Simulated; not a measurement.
Reaction (ligand exchange at the Si–C bond): `CC(C)([SiH3])S` + `C[NH][AlH][OH]` → `C[NH][AlH][O][SiH3]` + `CC(C)S`

Calculated with an electronic-structure code (gas phase, PBE0-D4/def2-TZVP geometries, no zero-point term in ΔE). CBS: MP2 limit from def2 TZ/QZ plus the TZ coupled-cluster correction, frozen cores. Functionals use def2-TZVPP. B3LYP here is the variant with VWN-RPA as its local correlation; programs differ in this. One conformer a species, not always the lowest.

`CC(C)([SiH3])S`:

Cartesian coordinates in Å:
```
C 0.172 1.390 -0.491
C 0.255 -0.035 0.048
C -0.389 -0.133 1.426
Si -0.626 -1.218 -1.151
S 1.984 -0.606 0.099
H -0.871 1.715 -0.571
H 0.682 2.082 0.187
H 0.639 1.478 -1.473
H -0.328 -1.146 1.830
H 0.115 0.538 2.130
H -1.443 0.162 1.385
H -2.052 -0.801 -1.229
H -0.552 -2.615 -0.650
H -0.017 -1.136 -2.503
H 2.432 0.325 0.963
```

`C[NH][AlH][OH]`:

Z-matrix (Å, degrees):
```
C
N 1 1.446
H 1 1.097 2 112.5
H 1 1.093 2 110.1 3 119.1
H 1 1.097 2 112.6 3 -121.8
Al 2 1.768 1 129.8 3 -119.4
H 2 1.009 1 111.9 3 60.6
O 6 1.696 2 121.8 1 -0.0
H 6 1.573 2 119.8 1 179.9
H 8 0.954 6 125.8 2 -0.2
```

`C[NH][AlH][O][SiH3]`:

```xyz
13

C     1.066   -1.735    0.330
N    -0.205   -1.504    0.984
Al   -1.278   -0.112    0.852
O    -0.825    1.161   -0.155
Si   -0.143    2.217   -1.175
H     1.314   -0.885   -0.310
H     1.050   -2.627   -0.307
H     1.888   -1.851    1.046
H    -0.469   -2.270    1.585
H    -2.628   -0.060    1.658
H     1.142    1.680   -1.707
H    -1.050    2.486   -2.323
H     0.139    3.501   -0.478
```

`CC(C)S`:

```xyz
12

C    -0.209    0.883    0.973
C    -0.001    0.338   -0.428
C     0.871   -0.904   -0.440
S    -1.581    0.068   -1.294
H    -0.818    1.787    0.961
H    -0.714    0.144    1.601
H     0.753    1.115    1.440
H     0.471    1.111   -1.045
H     1.845   -0.692    0.010
H     0.404   -1.707    0.138
H     1.029   -1.269   -1.456
H    -2.049   -0.875   -0.459
```

```csv
level,ΔE (kJ/mol)
PBE0-D4,-120.4
B3LYP-D4,-131.3
ωB97M-V,-125.6
MP2/CBS(def2),-122.9
```

Task: What does CCSD(T)/CBS give? (Best estimate.)

Result: The calculation gave: -126.1 kJ/mol. The listed levels differ from it by 5.7, -5.2, 0.5, 3.2 kJ/mol.

Largest T1 diagnostic among the species: 0.011.

From PBE to PBE0 (25 % exact exchange), in def2-TZVPP and without D4, ΔE moves by −7.1 kJ/mol. In def2-TZVPP, CCSD(T) changes the Hartree–Fock value by +39.1 kJ/mol (the triples alone add +6.2 kJ/mol) and MP2 changes it by +42.4 kJ/mol.

CCSD(T)/CBS has its own doubt, a few kJ/mol and more with outer-core shells, so smaller differences from it don't rank the levels.

Wall times of runs on species here (10 to 15 atoms): PBE0-D4/def2-TZVPP single point (4 runs), 1.8 to 4.2 s each on 2 to 4 threads, plus one NVIDIA H100 GPU for one of the runs; B97M-V/def2-TZVPP single point (2 runs), 4.6 to 11 s each on 2 to 4 threads; PBE0-D4/def2-TZVP relaxation (4 runs), 10 s to 1.9 min each on 2 to 4 threads, plus one NVIDIA H100 GPU for one of the runs; PBE0-D4/def2-TZVP vibrational analysis (2 runs), 93 s to 2.1 min each on 2 to 4 threads. They ran on various AMD EPYC and Arm Neoverse processors (where recorded). Some hosts and some GPUs were shared, and the program was a development build.
